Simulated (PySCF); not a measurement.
C7H8CuN, charge +1, doublet (typed; the unrestricted solution is spin-contaminated), at the geometry of the source list (the multiplicity is a formal guess); TPSS/STO-3G (PySCF).

The PySCF input:
```python
from pyscf import gto, scf, dft

mol = gto.M(
    atom='''
Cu   -0.157000   -0.059400   -0.229700
C    -2.087700   -0.647200   -0.994900
C    -1.127100   -1.601800   -1.390600
C    -0.173700   -0.950500   -2.200600
C    -0.544900    0.406300   -2.306000
C    -1.727800    0.593800   -1.561200
H    -2.982700   -0.848100   -0.429000
H    -1.161100   -2.657900   -1.178200
H     0.648700   -1.422000   -2.713500
H    -0.054800    1.149800   -2.913100
H    -2.299800    1.505300   -1.501300
C     2.203800    0.856200    3.288500
N     1.445500    0.562900    2.160500
C     0.811600    0.313300    1.216200
H     2.130800    1.922600    3.509600
H     3.247200    0.593900    3.105200
H     1.829200    0.282900    4.138400
''',
    basis='sto-3g',
    charge=1,
    spin=1,
    verbose=4,
)

mf = dft.UKS(mol)
mf.xc = 'tpss'
mf.kernel()
mf.analyze()
```

Q: What does PySCF print? Leave out banner, timings and long lists.

A: 
```
PySCF version 2.14.0

[INPUT] verbose = 4
[INPUT] num. atoms = 17
[INPUT] num. electrons = 85
[INPUT] charge = 1
[INPUT] spin (= nelec alpha-beta = 2S) = 1
[INPUT] symmetry False subgroup None
[INPUT] Mole.unit = angstrom
[INPUT] Symbol           X                Y                Z      unit          X                Y                Z       unit  Magmom
[...]
nuclear repulsion = 649.310695229048
number of shells = 40
number of NR pGTOs = 198
number of NR cGTOs = 66
basis = sto-3g
ecp = {}

******** <class 'pyscf.dft.uks.UKS'> ********
method = UKS
initial guess = minao
damping factor = 0
level_shift factor = 0
DIIS = <class 'pyscf.scf.diis.CDIIS'>
diis_start_cycle = 1
diis_space = 8
diis_damp = 0
SCF conv_tol = 1e-09
SCF conv_tol_grad = None
SCF max_cycles = 50
direct_scf = True
direct_scf_tol = 1e-13
number electrons alpha = 43  beta = 42
XC library pyscf.dft.libxc version 7.1.2
    S. Lehtola, C. Steigemann, M. J. T. Oliveira, and M. A. L. Marques,  SoftwareX 7, 1–5 (2018)
XC functionals = tpss
    J. Tao, J. P. Perdew, V. N. Staroverov, and G. E. Scuseria,  Phys. Rev. Lett. 91, 146401 (2003)
    J. P. Perdew, J. Tao, V. N. Staroverov, and G. E. Scuseria,  J. Chem. Phys. 120, 6898 (2004)
    J. Tao, J. P. Perdew, V. N. Staroverov, and G. E. Scuseria,  Phys. Rev. Lett. 91, 146401 (2003)
    J. P. Perdew, J. Tao, V. N. Staroverov, and G. E. Scuseria,  J. Chem. Phys. 120, 6898 (2004)
radial grids:
    Treutler-Ahlrichs [JCP 102, 346 (1995); DOI:10.1063/1.469408] (M4) radial grids

becke partition: Becke, JCP 88, 2547 (1988); DOI:10.1063/1.454033
pruning grids: <function nwchem_prune>
grids dens level: 3
symmetrized grids: False
atomic radii adjust function: <function treutler_atomic_radii_adjust>
small_rho_cutoff = 0
Set gradient conv threshold to 3.16228e-05
tot grids = 211832
init E= -1943.41323317529

cycle= 1 E= -1917.66514041595  delta_E= 25.7  |g|= 3.76  |ddm|= 6.43
cycle= 2 E= -1929.04164300512  delta_E= -11.4  |g|= 2.55  |ddm|= 9.07
cycle= 3 E= -1927.59572966606  delta_E= 1.45  |g|= 2.86  |ddm|=   11
cycle= 4 E= -1900.5220954387  delta_E= 27.1  |g|= 4.34  |ddm|= 11.2

cycle= 5 E= -1942.62615364208  delta_E= -42.1  |g|= 1.39  |ddm|= 8.77
cycle= 6 E= -1917.88451066337  delta_E= 24.7  |g|= 4.08  |ddm|= 4.85
cycle= 7 E= -1917.69682953828  delta_E= 0.188  |g|=    4  |ddm|= 0.0907
cycle= 8 E= -1921.97852495549  delta_E= -4.28  |g|= 5.18  |ddm|= 2.86
cycle= 9 E= -1922.39017773755  delta_E= -0.412  |g|= 5.23  |ddm|= 0.895
[...]
SCF not converged.
Total Energy =                       -1943.976070827069179
[...]
spin_pop of  12 N 2s       -0.00520
spin_pop of  12 N 2px      -0.05189
spin_pop of  12 N 2py      -0.06977
spin_pop of  12 N 2pz      -0.02635
spin_pop of  13 C 1s       -0.00000
spin_pop of  13 C 2s       -0.01280
spin_pop of  13 C 2px      -0.02676
spin_pop of  13 C 2py      -0.03454
spin_pop of  13 C 2pz      -0.01571
spin_pop of  14 H 1s       -0.00620
spin_pop of  15 H 1s       -0.00621
spin_pop of  16 H 1s       -0.00623
 ** Mulliken Spin Density (per atom)  **
spin density of  0 Cu =      1.25381
spin density of  1 C =      0.00265
spin density of  2 C =     -0.00059
spin density of  3 C =     -0.00389
spin density of  4 C =     -0.00257
spin density of  5 C =      0.00148
spin density of  6 H =     -0.00002
spin density of  7 H =      0.00003
spin density of  8 H =      0.00011
spin density of  9 H =      0.00008
spin density of  10 H =     -0.00001
spin density of  11 C =      0.01059
spin density of  12 N =     -0.15321
spin density of  13 C =     -0.08981
spin density of  14 H =     -0.00620
spin density of  15 H =     -0.00621
spin density of  16 H =     -0.00623
 ** Mulliken pop alpha/beta on meta-lowdin orthogonal AOs **
 ** Mulliken pop       alpha | beta **
In total            43.00000 | 42.00000
 ** Mulliken atomic charges   ( Nelec_alpha | Nelec_beta ) **
charge of  0Cu =      1.31408  (    14.46986     13.21606 )
charge of  1C =     -0.15548  (     3.07907      3.07641 )
charge of  2C =     -0.15607  (     3.07774      3.07833 )
charge of  3C =     -0.15652  (     3.07631      3.08020 )
charge of  4C =     -0.15574  (     3.07659      3.07916 )
charge of  5C =     -0.15482  (     3.07815      3.07667 )
charge of  6H =      0.11079  (     0.44459      0.44462 )
charge of  7H =      0.11041  (     0.44481      0.44478 )
charge of  8H =      0.11001  (     0.44505      0.44494 )
charge of  9H =      0.11018  (     0.44495      0.44487 )
charge of  10H =      0.11067  (     0.44466      0.44467 )
charge of  11C =     -0.03613  (     3.02336      3.01277 )
charge of  12N =      0.03433  (     3.40623      3.55944 )
charge of  13C =     -0.38980  (     3.14999      3.23981 )
charge of  14H =      0.10138  (     0.44621      0.45241 )
charge of  15H =      0.10138  (     0.44620      0.45242 )
charge of  16H =      0.10135  (     0.44621      0.45244 )

WARN: System has nonzero charge 1; the dipole moment is origin-dependent.
Location of origin: [0. 0. 0.]

Dipole moment(X, Y, Z, Debye): -0.05437, -0.01367, -0.04384
```

Convergence was not reached.
